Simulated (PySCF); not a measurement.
A PySCF script (with the pyscf-properties extension) for the NMR shieldings of SMILES C=C[Si@H]([SiH2]N)[N](C)[GeH3], C$_{3}$H$_{14}$GeN$_{2}$Si$_{2}$, on a GFN2-xTB geometry:

```python
import basis_set_exchange as bse
import numpy as np
from pyscf import gto, dft
from pyscf.prop import nmr

atoms = """
C    -1.558417   -2.770439    0.037014
C    -0.590886   -2.055895    0.589318
Si   -0.551300   -0.162880    0.654130
Si   -1.863837    0.770102   -0.984346
N    -1.576853    2.468049   -0.966541
N     1.095520    0.412428    0.531667
C     1.971068    0.147184    1.658450
Ge    1.989554    0.640117   -1.040872
H    -1.551535   -3.850587    0.015001
H    -2.413708   -2.296318   -0.419455
H     0.245725   -2.589095    1.029922
H    -0.903668    0.201026    2.046187
H    -1.680903    0.154847   -2.319916
H    -3.300817    0.657368   -0.709105
H    -0.631659    2.800723   -0.857507
H    -2.090493    3.077040   -1.582862
H     1.439985    0.322392    2.593467
H     2.341420   -0.883779    1.664441
H     2.838053    0.812422    1.620882
H     1.028704    1.028959   -2.113398
H     2.753608   -0.592845   -1.453593
H     3.000032    1.728565   -0.795302
"""
names = dict.fromkeys(["C", "Si", "N", "Ge", "H"], "pcSseg-1")
basis = {el: gto.basis.parse(bse.get_basis(n, elements=[el], fmt="nwchem")) for el, n in names.items()}
mol = gto.M(atom=atoms, basis=basis, charge=0, verbose=0)
mf = dft.RKS(mol, xc="PBE0")
mf.grids.level = 2
mf.grids.alignment = dft.numint.BLKSIZE   # the property module wants whole blocks of grid points
mf.conv_tol = 1e-9
mf.kernel()

calc = nmr.RKS(mf)   # GIAO
C = mf.mo_coeff
Co = C[:, mf.mo_occ > 0]
resp = mf.gen_response(singlet=True, hermi=2)
def vind(x):   # induced exchange potential for any number of trial vectors
    d = np.einsum("pi,xij,qj->xpq", C, 2 * x.reshape(-1, C.shape[1], Co.shape[1]), Co, optimize=True)
    return np.einsum("xpq,pi,qj->xij", resp(d - d.transpose(0, 2, 1)), C, Co, optimize=True).ravel()
mo1, _ = nmr.rhf.solve_mo1(calc, with_cphf=vind)
sigma = calc.kernel(mo1)
for i, s in enumerate(sigma):   # ppm
    w = np.linalg.eigvalsh((s + s.T) / 2)
    print("%2d %-2s iso %8.1f  s11 %8.1f  s22 %8.1f  s33 %8.1f" % (i, mol.atom_pure_symbol(i), w.mean(), *w))
```

Q: What are the results?

A: 
```
 0 C  iso     47.8  s11    -76.0  s22     54.0  s33    165.3
 1 C  iso     41.4  s11    -81.7  s22     29.0  s33    177.0
 2 Si iso    364.4  s11    316.3  s22    345.1  s33    431.9
 3 Si iso    411.4  s11    362.5  s22    389.6  s33    482.0
 4 N  iso    273.8  s11    241.3  s22    260.9  s33    319.2
 5 N  iso    262.1  s11    244.8  s22    263.9  s33    277.6
 6 C  iso    144.2  s11    118.9  s22    126.4  s33    187.3
 7 Ge iso   1456.1  s11   1320.9  s22   1370.7  s33   1676.9
 8 H  iso     25.5  s11     22.4  s22     24.8  s33     29.5
 9 H  iso     26.1  s11     22.5  s22     24.9  s33     30.9
10 H  iso     24.9  s11     21.4  s22     24.1  s33     29.2
11 H  iso     26.4  s11     23.6  s22     24.8  s33     30.9
12 H  iso     26.5  s11     23.7  s22     24.7  s33     31.1
13 H  iso     26.7  s11     22.9  s22     25.5  s33     31.7
14 H  iso     31.8  s11     22.7  s22     30.4  s33     42.4
15 H  iso     31.9  s11     23.4  s22     27.3  s33     45.0
16 H  iso     28.7  s11     24.2  s22     26.2  s33     35.7
17 H  iso     28.5  s11     23.7  s22     25.8  s33     36.1
18 H  iso     28.8  s11     23.5  s22     26.6  s33     36.3
19 H  iso     27.1  s11     19.3  s22     24.6  s33     37.4
20 H  iso     27.1  s11     20.2  s22     22.5  s33     38.7
21 H  iso     27.4  s11     20.9  s22     22.4  s33     38.9
```

These numbers come from an equivalent density-fitted implementation of the same equations, which agrees with the script to about 0.01 ppm for H and up to a few tenths of a ppm for heavy atoms, so last digits may differ.

Relativistic effects, spin–orbit coupling among them, are left out; they matter for Ge and for the light atoms bonded to it.

Size and cost of the density-fitted run: 244 basis functions, 2.3 min wall time on 1 thread of an Arm Neoverse N1, shared host; peak memory 1.1 GiB.
